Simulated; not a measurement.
Ideal-gas functions of BBrH4OSi, SMILES `BO[SiH2]Br` at 298.15 K and 1 bar, from a frequency run at PBE0-D4/def2-TZVP.

Molar mass 138.83 g/mol, point group C1 (symmetry number 1), electronic degeneracy 1, moments of inertia 51.865, 304.71, 338.183 u Å². Harmonic wavenumbers (cm⁻¹, unscaled): 44, 178, 198, 291, 445, 606, 729, 776, 882, 949, 1023, 1059, 1225, 1373, 2256, 2285, 2547, 2651.

Use S(trans) = R[1.5 ln M + 2.5 ln T − 1.1517]; rotational temperatures θ = 24.2544 K / I; S(rot) = R[ln(√π/σ · √(T³/θAθBθC)) + 1.5]; for each mode x = 1.438777 ν̃/T, S = R[x/(eˣ − 1) − ln(1 − e⁻ˣ)] and H = RT x/(eˣ − 1); 1 cm⁻¹ = 0.0119627 kJ/mol; R = 8.31446 J/(mol·K).

Q: By hand: the entropy, in J/(mol·K).

A: Translation 170.4. Rotation: θ = 0.4676, 0.0796, 0.0717 K, giving 112.9. Vibration, mode by mode: 21.21, 9.83, 9.00, 6.14, 3.39, 1.84, 1.14, 0.95, 0.63, 0.48, 0.36, 0.31, 0.16, 0.08, 0.00, 0.00, 0.00, 0.00, in all 55.5. Electronic 0.0. Sum 338.8 J/(mol·K).

Q: By hand: H − E and G − E in kJ/mol, counted from the electronic energy.

A: Zero-point energy ½ × 19517 × 0.0119627 = 116.7; thermal vibration 8.5; translation, rotation and pV give 4 RT = 9.9. H − E = 135.1 kJ/mol, and G − E = 135.1 − 298.15 × 338.8/1000 = 34.1 kJ/mol.

Vibration gives 16 % of the entropy, 21.2 J/(mol·K) of it from the mode under 150 cm⁻¹: soft modes count most, and the harmonic formula is weakest for them. The sum counts one conformer and one mirror image; others add a mixing term.

Wall times of runs on this molecule (8 atoms): PBE0-D4/def2-TZVP relaxation, 35 s; PBE0-D4/def2-TZVP vibrational analysis, 89 s. They ran on 4 threads of Arm Neoverse V2. The hosts were shared with other jobs. The program was a development build.
